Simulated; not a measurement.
Species: NiH, net charge 0, doublet state. The spin state was set by rule; other spins were not relaxed. 
Coordinates optimised at B3LYP-D3(BJ)/def2-TZVP:
```
Ni
H 1 1.4743
```
Charge 0, spin multiplicity 2.

Property: vertical ionisation energy (to the triplet state of charge +1; each state is the SCF solution reached for its spin; for the triplet T1 is 0.072; for the doublet the Hartree-Fock reference is unstable and T1 is 0.045), in eV. Open shells are spin-unrestricted. Spin-orbit coupling is left out. No relativistic terms. 

```json
[
 {"level": "PBE/def2-TZVPD", "program": "unnamed code", "vertical ionisation energy (eV)": "[?]"},
 {"level": "PBE0/def2-TZVPD", "program": "unnamed code", "vertical ionisation energy (eV)": "8.48"},
 {"level": "BHLYP/def2-TZVPD", "program": "unnamed code", "vertical ionisation energy (eV)": "8.12"},
 {"level": "CAM-B3LYP/def2-TZVPD", "program": "unnamed code", "vertical ionisation energy (eV)": "8.74"},
 {"level": "wB97M-V/def2-TZVPD", "program": "unnamed code", "vertical ionisation energy (eV)": "8.57"}
]
```

Some entries are withheld; supply them.


- PBE/def2-TZVPD, vertical ionisation energy (eV): 8.87
